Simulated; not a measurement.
Species: Ni III. Configuration: [Ar] 3d7.5 4f0.5 (fractional occupations, a model configuration). Calculated with a radial shooting solver on a logarithmic mesh with Libxc functionals: non-relativistic Kohn-Sham, TPSS, spin-polarised, spherical densities, point nucleus; open shells are filled with parallel spins first; meta-GGA in the generalised Kohn-Sham scheme.

X-ray form factor f0, the Fourier transform of the density (f0(0) = 26):

| sin(theta)/lambda (1/angstrom) | f0 (electrons) |
|---|---|
| 0.05 | 25.432 |
| 0.1 | 24.461 |
| 0.15 | 23.333 |
| 0.2 | 21.920 |
| 0.25 | 20.333 |
| 0.3 | 18.698 |
| 0.4 | 15.579 |
| 0.5 | 12.941 |
| 0.6 | 10.887 |
| 0.8 | 8.277 |
| 1 | 6.911 |
| 1.25 | 5.896 |
| 1.5 | 5.076 |
| 2 | 3.588 |

Time and hardware: the run behind this took 0.35 s on one thread (processor not recorded).
